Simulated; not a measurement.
`C[O][Mg][CH3]` + `B[Si](C)(N)F` → `C[O][Mg][NH2]` + `B[Si](C)(C)F`  (redistribution)

Program: an electronic-structure code. Geometries: PBE0-D4/def2-TZVP. ΔE: electronic, gas phase. CBS: MP2 limit from def2 TZ/QZ plus the TZ coupled-cluster correction, frozen cores. DFT in def2-TZVPP. For Mg outer-core shells are correlated without core-valence functions, which leaves a few kJ/mol of doubt a bond. One conformer a species, not always the lowest.

`C[O][Mg][CH3]`:

```xyz
10

C     0.149    1.770    1.809
O     0.068    0.809    0.829
Mg   -0.036   -0.425   -0.432
C    -0.158   -1.871   -1.911
H     1.188    2.083    1.991
H    -0.416    2.676    1.543
H    -0.251    1.412    2.769
H     0.818   -2.064   -2.367
H    -0.837   -1.569   -2.714
H    -0.525   -2.822   -1.515
```

`B[Si](C)(N)F`:

```xyz
12

B    -0.303    1.428    1.334
Si   -0.134    0.272   -0.299
C    -0.781   -1.469   -0.223
N     1.540    0.194   -0.629
F    -0.982    1.011   -1.463
H     0.207    2.513    1.348
H    -0.863    1.089    2.336
H    -0.323   -2.021    0.601
H    -1.863   -1.471   -0.073
H    -0.575   -2.006   -1.153
H     2.120    1.016   -0.625
H     1.958   -0.556   -1.154
```

`C[O][Mg][NH2]`:

Cartesian coordinates in Å:
```
C 0.286 1.730 1.279
O 0.103 0.631 0.473
Mg -0.128 -0.772 -0.567
N -0.375 -2.270 -1.678
H 0.554 2.624 0.697
H 1.089 1.571 2.013
H -0.624 1.977 1.847
H -1.245 -2.574 -2.087
H 0.339 -2.917 -1.977
```

`B[Si](C)(C)F`:

```xyz
13

B     1.165    0.740    1.480
Si    0.010   -0.389    0.284
C    -1.685    0.373    0.089
C     0.824   -0.631   -1.381
F    -0.208   -1.859    0.917
H     1.424    1.865    1.156
H     1.624    0.360    2.517
H    -2.193    0.480    1.050
H    -2.308   -0.255   -0.554
H    -1.614    1.364   -0.368
H     0.194   -1.257   -2.020
H     0.971    0.329   -1.883
H     1.797   -1.118   -1.287
```

Problem. Is it downhill or uphill in electronic energy at CCSD(T)/CBS, and by how much? (An estimate is asked.)

Solution. The calculation gave: Uphill: ΔE = +0.7 kcal/mol.

Problem. What do these levels give: PBE0-D4, r2SCAN, MP2/def2-TZVPP, SCS-MP2/def2-TZVPP, HF/def2-QZVPP, CCSD/CBS(def2)? (An estimate is asked.)

Solution. The program gave: PBE0-D4 0.6, r2SCAN 0.0, MP2/def2-TZVPP -0.1, SCS-MP2/def2-TZVPP -0.3, HF/def2-QZVPP 0.1, CCSD/CBS(def2) 0.5 kcal/mol.

Largest T1 diagnostic among the species: 0.011.

Wall times of runs on species here (9 to 13 atoms): PBE0-D4/def2-TZVPP single point (4 runs), 2.4 to 3.2 s each; MP2/def2-QZVPP single point (4 runs), 14 to 25 s each; PBE0-D4/def2-TZVP relaxation (4 runs), 18 to 36 s each; PBE0-D4/def2-TZVP vibrational analysis (2 runs), 92 s to 2.4 min each; CCSD(T)/def2-TZVPP single point (4 runs), 92 s to 3.2 min each. They ran on 2 to 4 threads of various Arm Neoverse processors (where recorded). Some hosts were shared with other jobs. The program was a development build.
